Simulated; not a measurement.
The numbers below are computed, except where a source is named.
Species: the thallium ion Tl3+. Configuration: [Xe] 4f14 5d10. Level of theory: Dirac Kohn-Sham, revPBE, spin-unpolarised, spherical densities, finite nucleus; Fermi nuclear charge, rms radius 5.4759 fm (a radial shooting solver on a logarithmic mesh with Libxc functionals).

Unscreened Slater integrals over Kohn-Sham orbitals (hartree). Large and small components are both included.

\begin{tabular}{lr}
integral & value \\ \hline
F0(5d5/2,5d5/2) & 0.66481 \\
F2(5d5/2,5d5/2) & 0.34726 \\
F4(5d5/2,5d5/2) & 0.23124 \\
F0(5d5/2,5d3/2) & 0.67565 \\
F2(5d5/2,5d3/2) & 0.35269 \\
G2(5d5/2,5d3/2) & 0.35215 \\
G4(5d5/2,5d3/2) & 0.23463 \\
F0(5d5/2,5p3/2) & 0.74529 \\
F2(5d5/2,5p3/2) & 0.37602 \\
G1(5d5/2,5p3/2) & 0.45992 \\
G3(5d5/2,5p3/2) & 0.28559 \\
F0(5d5/2,5p1/2) & 0.76741 \\
G3(5d5/2,5p1/2) & 0.26133 \\
F0(5d3/2,5d3/2) & 0.68713 \\
F2(5d3/2,5d3/2) & 0.35908 \\
F0(5d3/2,5p3/2) & 0.76136 \\
F2(5d3/2,5p3/2) & 0.38909 \\
G1(5d3/2,5p3/2) & 0.48316 \\
G3(5d3/2,5p3/2) & 0.30012 \\
F0(5d3/2,5p1/2) & 0.78537 \\
G1(5d3/2,5p1/2) & 0.44886 \\
F0(5p3/2,5p3/2) & 0.86924 \\
F2(5p3/2,5p3/2) & 0.46864 \\
F0(5p3/2,5p1/2) & 0.90796 \\
G2(5p3/2,5p1/2) & 0.47472 \\
F0(5p1/2,5p1/2) & 0.95457 \\
\end{tabular}

The calculation behind this took 0.21 s (wall time) on one thread (processor not recorded).
